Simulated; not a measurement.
Reactions of C2H5FSeSi, SMILES `C=C(F)[SiH2][SeH]`.

Gas-phase electronic energies from the program, PBE0-D4/def2-TZVP geometries. CCSD(T)/CBS adds triple-zeta CCSD(T) − MP2 to the extrapolated MP2 energy (def2 sets, frozen cores). This one scheme is used for every species. Functionals use def2-TZVPP. B3LYP here is the variant with VWN-RPA as its local correlation; programs differ in this. For Ge, Se outer-core shells are correlated without core-valence functions, which leaves a few kJ/mol of doubt a bond. Scalar relativity is left out up to krypton. Each species was taken in one conformer, which may not be the lowest.

```json
{"reaction": "`C=C(F)[SiH2][SeH]` + `[OH][AlH][SiH3]` → `[OH][AlH][SiH2][SeH]` + `C=C(F)[SiH3]`", "MP2/CBS(def2) (kcal/mol)": "-0.3", "ωB97X-V (kcal/mol)": "0.0", "B3LYP-D4 (kcal/mol)": "-0.1", "CCSD(T)/CBS(def2) (kcal/mol)": "-0.2"}
{"reaction": "`C=C(F)[SiH2][SeH]` + `[NH2][Al]([OH])[OH]` → `C=C(F)[SiH2]N` + `[OH][Al]([OH])[SeH]`", "MP2/CBS(def2) (kcal/mol)": "-3.7", "ωB97X-V (kcal/mol)": "-4.3", "B3LYP-D4 (kcal/mol)": "-3.7", "CCSD(T)/CBS(def2) (kcal/mol)": "-3.9"}
{"reaction": "`C=C(F)[SiH2][SeH]` + `C=C(O)O` → `O[SiH2][SeH]` + `C=C(O)C(=C)F`", "MP2/CBS(def2) (kcal/mol)": "-34.3", "ωB97X-V (kcal/mol)": "-30.1", "B3LYP-D4 (kcal/mol)": "-31.3", "CCSD(T)/CBS(def2) (kcal/mol)": "-32.9"}
{"reaction": "`C=C(F)[SiH2][SeH]` + `[SiH3]Cl` → `[SiH3][SiH2][SeH]` + `C=C(F)Cl`", "MP2/CBS(def2) (kcal/mol)": "37.5", "ωB97X-V (kcal/mol)": "33.9", "B3LYP-D4 (kcal/mol)": "34.0", "CCSD(T)/CBS(def2) (kcal/mol)": "35.5"}
{"reaction": "`C=C(F)[SiH2][SeH]` + H–F → `F[SiH2][SeH]` + `C=CF`", "MP2/CBS(def2) (kcal/mol)": "-32.0", "ωB97X-V (kcal/mol)": "-33.6", "B3LYP-D4 (kcal/mol)": "-33.2", "CCSD(T)/CBS(def2) (kcal/mol)": "-32.3"}
{"reaction": "`C=C(F)[SiH2][SeH]` + `CO[SiH](C)F` → `CO[Si](C)(F)[SeH]` + `C=C(F)[SiH3]`", "MP2/CBS(def2) (kcal/mol)": "0.1", "ωB97X-V (kcal/mol)": "0.0", "B3LYP-D4 (kcal/mol)": "-0.2", "CCSD(T)/CBS(def2) (kcal/mol)": "-0.1"}
{"reaction": "`C=C(F)[SiH2][SeH]` + `[AlH2][CH2][SiH3]` → `C=C(F)[SiH2][AlH2]` + `[SiH3]C[SeH]`", "MP2/CBS(def2) (kcal/mol)": "31.7", "ωB97X-V (kcal/mol)": "28.2", "B3LYP-D4 (kcal/mol)": "28.4", "CCSD(T)/CBS(def2) (kcal/mol)": "28.9"}
{"reaction": "`C=C(F)[SiH2][SeH]` + HCl → `Cl[SiH2][SeH]` + `C=CF`", "MP2/CBS(def2) (kcal/mol)": "-23.6", "ωB97X-V (kcal/mol)": "-22.7", "B3LYP-D4 (kcal/mol)": "-22.2", "CCSD(T)/CBS(def2) (kcal/mol)": "-22.5"}
{"reaction": "`C=C(F)[SiH2][SeH]` + H₂Se → `[SeH][SeH]` + `C=C(F)[SiH3]`", "MP2/CBS(def2) (kcal/mol)": "16.9", "ωB97X-V (kcal/mol)": "14.6", "B3LYP-D4 (kcal/mol)": "13.1", "CCSD(T)/CBS(def2) (kcal/mol)": "15.8"}
{"reaction": "`C=C(F)[SiH2][SeH]` + `[CH3][GeH2][CH]=N` → `N=C[SiH2][SeH]` + `C=[C](F)[GeH2][CH3]`", "MP2/CBS(def2) (kcal/mol)": "0.3", "ωB97X-V (kcal/mol)": "0.2", "B3LYP-D4 (kcal/mol)": "0.6", "CCSD(T)/CBS(def2) (kcal/mol)": "0.3"}
```

Largest T1 diagnostic: 0.014, for `[OH][AlH][SiH3]`.

Wall-clock times of runs on species here (2 to 13 atoms): PBE0-D4/def2-TZVPP single point (28 runs), 0.15 to 8 s each on 2 to 4 threads, plus one NVIDIA H100 GPU for one of the runs; B3LYP-D4/def2-TZVPP single point (28 runs), 0.25 to 9.5 s each on 2 to 4 threads, plus one NVIDIA H100 GPU for one of the runs; wB97X-V/def2-TZVPP single point (28 runs), 0.4 to 13 s each on 2 to 4 threads, plus one NVIDIA H100 GPU for one of the runs; PBE0-D4/def2-TZVP relaxation (28 runs), 0.65 s to 2.4 min each on 2 to 4 threads, plus one NVIDIA H100 GPU for one of the runs; CCSD(T)/def2-TZVPP single point (28 runs), 0.25 s to 6.8 min each on 2 to 4 threads, plus one NVIDIA H100 GPU for 2 of the runs; PBE0-D4/def2-TZVP vibrational analysis (20 runs), 1.2 s to 3 min each on 2 to 4 threads. They ran on various AMD EPYC, Arm Neoverse and Intel Xeon processors (where recorded). Some hosts and some GPUs were shared, so the times are rough. The program was a development build.
